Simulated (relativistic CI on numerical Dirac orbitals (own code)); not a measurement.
Calculated at this level of theory: Dirac-Coulomb-Breit CI, orbitals from a KLI potential per configuration, a model potential for QED, unscaled Slater integrals (own radial code, finite nucleus).

The strongest absorption lines from the ground level of an ion, among the configurations computed and to levels below about 1000 eV (vacuum wavelength in Å, gf): 26.725 (8.1), 26.867 (2.9), 27.019 (1.9), 28.221 (5.8), 30.006 (0.47), 32.865 (1.6), 32.912 (0.4), 33.598 (0.66).

(1) Which ion is it?
A. Bh LXI
B. Pa XLV
C. Lr LVII
D. Es LIII

## Answers

(1) D. Es LIII has 47 electrons and the ground level 4s2.4p6.4d10.4f 2F°_5/2; the strongest line goes to 4s2.4p6.4d9.4f2 2F_5/2. The pattern of lines fixes the number of electrons, and along that sequence the line energies rise steadily with the charge (about as its square where n changes within one kind of shell, about linearly where n is kept but much faster in heavy ions where fine structure, which grows about as Z⁴, sets the gap, and irregularly where shells cross), which fixes Z. Configurations outside the model, such as inner-shell arrays, can give stronger lines. At this charge energies of transitions that change n are usually good to better than 1 %, and those within a shell (Δn = 0) to a few per cent.

LS names give the leading component of a level, which can be under half, so a name can repeat, a term be missing and a line seem to break the LS rules.

The run behind this needed 2.5 s of wall time on one thread (processor not recorded).
